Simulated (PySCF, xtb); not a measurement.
cyclobutene (C₄H₆), SMILES C1=CCC1.

Harmonic wavenumbers (cm⁻¹) from GFN2-xTB (xtb) at its own minimum, in rising order: 318, 696, 820, 865, 868, 964, 986, 1004, 1033, 1063, 1128, 1171, 1198, 1209, 1267, 1451, 1466, 1661, 2978, 2997, 3001, 3003, 3109, 3128.

Question: What does PBE-D3(BJ)/def2-SVP run with PySCF 2.14.0 give at its own minimum? (The exact figures need the calculation; the answer reports its results.)

Answer: 311, 621, 832, 838, 890, 891, 908, 974, 993, 1053, 1113, 1120, 1169, 1182, 1283, 1383, 1408, 1604, 2971, 2975, 3021, 3031, 3105, 3137. Paired by order, the mean absolute difference is 33 cm⁻¹ and the zero-point energies are 53.4 and 52.6 kcal/mol.
